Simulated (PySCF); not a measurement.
One of the candidates below gave these computed data.

All candidates are CH7NO2Si2.

| technique | computed result |
| --- | --- |
| Polarisability | 77.4 au [CAM-B3LYP/def2-SVPD] |
| Triplet | lowest triplet excitation (Tamm–Dancoff): 4.34 eV [TDA CAM-B3LYP/def2-SVPD] |
| 1H NMR | chemical shifts (computed TMS as zero) by class: 5.05 (2 H), 4.80 (3 H), 0.09 (2 H) ppm [GIAO PBE0/pcSseg-1] |
| 13C NMR | chemical shifts (computed TMS as zero) by class: 190.1 (1 C) ppm [GIAO PBE0/pcSseg-1] |
| NMR, other nuclei | isotropic shieldings of nuclei other than C and H, by class: 269 (1 N), -191 (1 O), 113 (1 O), 393 (1 Si), 395 (1 Si) ppm [GIAO PBE0/pcSseg-1] |
| UV, strongest line | among the 8 lowest singlet transitions: S7 at 7.68 eV (161 nm, f = 0.111) [TDDFT CAM-B3LYP/def2-SVPD] |
| Dipole | 1.61 D [CAM-B3LYP/def2-SVPD] |
| UV, first state | lowest singlet excitation: 4.99 eV (248 nm, f = 0.003) [TDDFT CAM-B3LYP/def2-SVPD] |
| Rotational structure | rotational constants A, B, C: 5.426, 1.125, 1.072 GHz [GFN2-xTB] |

Gas-phase values; electronic properties from PySCF, density fitting. Levels stand in brackets. One conformer (not necessarily the lowest) at the GFN2-xTB geometry, without solvent, vibrations or thermal averaging. GFN2-xTB frequencies show an imaginary mode (28i cm⁻¹), so this geometry is no minimum at that level. NMR classes are plain means over equivalent atoms (diastereotopic ones count apart unless rotation or inversion swaps them), as if these changed places fast.

Question: Which candidate is it?
A. `O=CN[SiH2][SiH2]O`
B. `N[SiH2]C(=O)O[SiH3]`
C. `NC(=O)[SiH2]O[SiH3]`
D. `N[Si@H](C=O)O[SiH3]`

Answer: B. It is `N[SiH2]C(=O)O[SiH3]`. Numbering: `[NH2:1][SiH2:2][C:3](=[O:4])[O:5][SiH3:6]`. Its formula, CH7NO2Si2, gives 1 degree of unsaturation: 0 rings and 1 π bond in the structure found. The one carbon: carbonyl carbon [C3] (190.1 ppm). Hydrogen classes from least to most shielded: 2 H on an SiH2 silicon, Si2 (5.05 ppm), 3 H on an oxygen-bound silicon, Si6 (4.80 ppm), 2 H on a silicon-bound nitrogen, N1 (0.09 ppm). The other shieldings belong to: 269 ppm, silicon-bound nitrogen [N1]; -191 ppm, carbonyl oxygen [O4]; 113 ppm, oxygen singly bound to a carbonyl carbon [O5]; 393 ppm, oxygen-bound silicon [Si6]; 395 ppm, SiH2 silicon [Si2]. The optimised geometry has point group C1 and is an asymmetric top.

The others, at the same levels:
- `O=CN[SiH2][SiH2]O` fails: its computed 13C shifts are 171.0 (1 C) ppm, 1H shifts are 8.47 (1 H), 5.34 (2 H), 4.66 (2 H), 4.63 (1 H), 2.99 (1 H) ppm and lowest singlet excitation is 5.79 eV (214 nm, f = 0.001) (against 4.99 eV).
- `N[Si@H](C=O)O[SiH3]` fails: its computed 13C shifts are 250.0 (1 C) ppm, 1H shifts are 12.13 (1 H), 5.38 (3 H), 4.80 (1 H), 0.67 (2 H) ppm and lowest singlet excitation is 3.14 eV (394 nm, f = 0.001) (against 4.99 eV).
- `NC(=O)[SiH2]O[SiH3]` fails: its computed 13C shifts are 182.0 (1 C) ppm, 1H shifts are 6.10 (1 H), 5.33 (1 H), 5.19 (3 H), 4.83 (2 H) ppm and lowest singlet excitation is 4.83 eV (257 nm, f = 0.002) (against 4.99 eV).

Each candidate is one conformer, not necessarily the lowest. Dipoles, sizes and rotational constants follow the conformer. The torsions of the flexible species, by atom-mapped SMILES:
- `[NH2:1][SiH2:2][C:3](=[O:4])[O:5][SiH3:6]`: N1–Si2–C3–O4 82°, Si2–C3–O5–Si6 178°, H–N1–Si2–C3 -41°, H–N1–Si2–C3 179°
- `[O:1]=[CH:2][NH:3][SiH2:4][SiH2:5][OH:6]`: O1–C2–N3–Si4 2°, C2–N3–Si4–Si5 -50°, N3–Si4–Si5–O6 69°, H–O6–Si5–Si4 -35°
- `[NH2:1][Si@H:2]([CH:3]=[O:4])[O:5][SiH3:6]`: N1–Si2–C3–O4 60°, N1–Si2–O5–Si6 9°, H–N1–Si2–C3 -45°, H–N1–Si2–C3 174°
- `[NH2:1][C:2](=[O:3])[SiH2:4][O:5][SiH3:6]`: N1–C2–Si4–O5 2°, C2–Si4–O5–Si6 175°, H–N1–C2–O3 180°, H–N1–C2–O3 0°

Wall times with 13 atoms in the input: PBE0/pcSseg-1 NMR shielding (4 runs), 29 to 38 s each; TDDFT CAM-B3LYP/def2-SVPD (4 runs), 54 to 67 s each. They ran on one thread of Arm Neoverse N1. Each time covers all that its run computed. The hosts were shared with other jobs.
